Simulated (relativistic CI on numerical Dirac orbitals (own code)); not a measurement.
Method of calculation: Dirac-Coulomb-Breit CI, separate exchange-only KLI orbitals for each configuration, model QED (radiative potential, 1s self-energy scaled to tabulated hydrogen-like ionisation energies), unscaled Slater integrals (own radial code, finite nucleus).

CI space (outside the closed core [Ar] 3d10): 4s²4p⁶, 4s²4p⁵4d, 4s²4p⁵4f, 4s4p⁶4d, 4s4p⁶4f, 4s²4p⁵5s, 4p⁶4d4f, 4s²4p⁵5p, 4s²4p⁵5d, 4s4p⁶5s, 4s²4p⁵5f, 4s²4p⁵5g, 4s4p⁶5p, 4p⁶4f5s, 4s4p⁶5d, 4s²4p⁵6s, 4s4p⁶5f, 4s²4p⁵6p, 4s4p⁶5g, 4s²4p⁵6d, 4s²4p⁵6f, 4p⁶4d², 4p⁵4d³, 4p⁵4d²4f, 4p⁵4d²5s, 4p⁵4d²5p, 4p⁶4f², 4p⁵4d4f², 4p⁵4f³, 4p⁵4f²5s, 4p⁵4f²5p, 4p⁶4d5s, 4p⁵4d4f5s, 4p⁵4d5s², 4p⁵4d5s5p. Double excitations out of closed p, d and f shells are left out; levels of such configurations are missing from the list, as are those of other unlisted configurations, and high levels can miss mixing partners. These lack a partner that the ground configuration has and come out too high: 4s²4p⁵5d, 4s²4p⁵5f, 4s²4p⁵5g, 4s²4p⁵6s, 4s²4p⁵6p.

At this charge energies of transitions that change n are usually good to better than 1 %, and those within a shell (Δn = 0) to a few per cent.

Outline of the computed level scheme of Fm LXV. Lowest level of each configuration: 4s²4p⁶ ¹S0 at 0.00 eV; 4s²4p⁵4d ³P°0 at 244.36 eV; 4s²4p⁵4f ³D1 at 640.83 eV; 4s4p⁶4d ³D1 at 934.02 eV; 4s4p⁶4f ³F°2 at 1328.21 eV; 4s²4p⁵5s ³P°2 at 1512.89 eV; 4s²4p⁵5p ³P1 at 1601.40 eV; 4p⁶4d² ³F2 at 1874.19 eV; 4s²4p⁵5d ³P°0 at 1943.47 eV.

Some strong electric-dipole decays among the lowest 45 levels: 4s²4p⁵5s ¹P°1 → 4s²4p⁶ ¹S0 (2.7e+13 s⁻¹); 4s²4p⁵4d ³D°1 → 4s²4p⁶ ¹S0 (1.7e+13 s⁻¹); 4s²4p⁵5p ³D2 → 4s²4p⁵4d ³F°3 (1.5e+13 s⁻¹); 4s4p⁶4d ³D2 → 4s²4p⁵4d ³F°3 (1.1e+13 s⁻¹); 4s²4p⁵5p ³D3 → 4s²4p⁵4d ³F°4 (9.9e+12 s⁻¹); 4s4p⁶4f ³F°3 → 4s²4p⁵4f ³G4 (9.8e+12 s⁻¹); 4s4p⁶4f ³F°4 → 4s²4p⁵4f ³G5 (9.6e+12 s⁻¹); 4s4p⁶4d ³D3 → 4s²4p⁵4d ³F°4 (9.4e+12 s⁻¹).

LS names give the leading component of a level, which can be under half, so a name can repeat, a term be missing and a line seem to break the LS rules.

Run time: the calculation behind this took 4.5 s on one thread of Arm Neoverse V2. The host was shared, so the time is rough.
